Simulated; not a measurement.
Process, species as SMILES: CB(C)Br [bromo(dimethyl)borane] -> [CH2]B(C)Br + H atom (the C-H bond at the site shown breaks; other sites are not compared here)
Geometries: B3LYP-D3(BJ)/def2-TZVP minima from the program, one conformer each, not searched for the lowest.

Wanted: bond dissociation energy (electronic energy difference), in kcal/mol. Valence correlation only, unless marked. UHF or UKS for open shells. No spin-orbit coupling. Frozen are the shells of the preceding noble gas and the d and f shells that filled before the atom's block. No relativistic terms. CBS marks a two-point X^-3 extrapolation of the correlation energy; Hartree-Fock from the larger set. [CCSD(T)-MP2]/basis is that difference in the basis named.

```json
[
 {"level": "HF/6-31G", "program": "unnamed code", "bond dissociation energy (kcal/mol)": "75.3"}
]
```

### Question
Predict the RI-MP2/CBS(cc-pVTZ,cc-pVQZ)+[CCSD(T)-MP2]/cc-pVTZ result.

### Answer
102.8 kcal/mol, so HF/6-31G differs from it by -27.5 kcal/mol.
